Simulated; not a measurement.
Input:

Input:
```yaml
crystal:
  periodic: [false, false, false]
  atoms:
    - {symbol: C, position_ang: [2.84214717, 0.33780491, 0.55367020]}
    - {symbol: C, position_ang: [1.51447254, 0.73552843, -0.08233394]}
    - {symbol: C, position_ang: [0.56585558, -0.46021559, -0.25395372]}
    - {symbol: C, position_ang: [-0.71812099, -0.10937590, -0.87099851]}
    - {symbol: C, position_ang: [-1.99690962, -0.05272346, -0.60275833]}
    - {symbol: C, position_ang: [-2.63852715, -0.43867608, 0.71143765]}
    - {symbol: H, position_ang: [3.50103613, 1.20030562, 0.66657128]}
    - {symbol: H, position_ang: [2.69090078, -0.09754600, 1.54450717]}
    - {symbol: H, position_ang: [3.36484245, -0.40301356, -0.05628063]}
    - {symbol: H, position_ang: [1.01758411, 1.49449296, 0.52730451]}
    - {symbol: H, position_ang: [1.68829970, 1.19111952, -1.06020557]}
    - {symbol: H, position_ang: [0.38333392, -0.91910422, 0.73136598]}
    - {symbol: H, position_ang: [1.06506807, -1.22988298, -0.85341805]}
    - {symbol: H, position_ang: [-2.68283456, 0.29717892, -1.37329199]}
    - {symbol: H, position_ang: [-1.89970165, -0.77838840, 1.43685697]}
    - {symbol: H, position_ang: [-3.17483869, 0.41105515, 1.14204598]}
    - {symbol: H, position_ang: [-3.36719558, -1.24027097, 0.56416405]}
basis:
  gaussian:
    orbitals: def2-TZVPD
hamiltonian:
  xc: {name: SVWN5}
magnetization: {spin_polarized: true, initial_magnetization: 1}
output: {forces: true}
```

Problem. Predict the final energy.

Solution. -233.01732 Eh (SVWN5/def2-TZVPD). The basis has 321 functions.
